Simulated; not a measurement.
The numbers below are computed, except where a source is named.
Numerical settings for neutral actinium, [Rn] 6d1 7s2. Code: a radial shooting solver on a logarithmic mesh with Libxc functionals. Model: scalar-relativistic Kohn-Sham, r2SCAN, spin-polarised, spherical densities, finite nucleus; open shells are filled with parallel spins first (spin-orbit coupling, left out, can overturn this in heavy ions); meta-GGA in the generalised Kohn-Sham scheme; Fermi nuclear charge, rms radius 5.6697 fm. The defaults (mesh step 0.008 in ln r, mesh end at 40 bohr or more with all orbitals vanishing there, Anderson mixing 0.5 over 9 steps, residual threshold near 1e-9 with the energy settled to 1e-9 hartree or 1e-11 of itself, here a cap of 85 iterations) give E = -25694.542 hartree and 6d at -2.433 eV in 11 iterations. Run on one thread of a shared host, so times are rough (Intel(R) Xeon(R) 6975P-C): 0.24 s of CPU time, 0.24 s wall, 11 iterations on 2440 mesh points. One setting is changed at a time: mesh step in ln r 0.12; mesh step in ln r 0.03; mesh step in ln r 0.08; mesh end (bohr) 8; mesh end (bohr) 2; residual threshold 0.1; residual threshold 1e-16; mixing 1.5; linear mixing, mixing 0.2; linear mixing, mixing 0.5; mixing history 3; iteration cap 8. Which runs fail to converge, and which converge to a wrong energy?

Answer. Not converged within the cap: mesh step in ln r 0.12; mesh step in ln r 0.08; residual threshold 1e-16; iteration cap 8. Settled on a wrong energy, with an occupied level pushed above zero by the early mesh end: mesh end (bohr) 2 (+39.3 hartree). Apart from these: settings that end as converged yet miss the energy by more than 1 mhartree: mesh end (bohr) 8 (+0.0269 hartree).
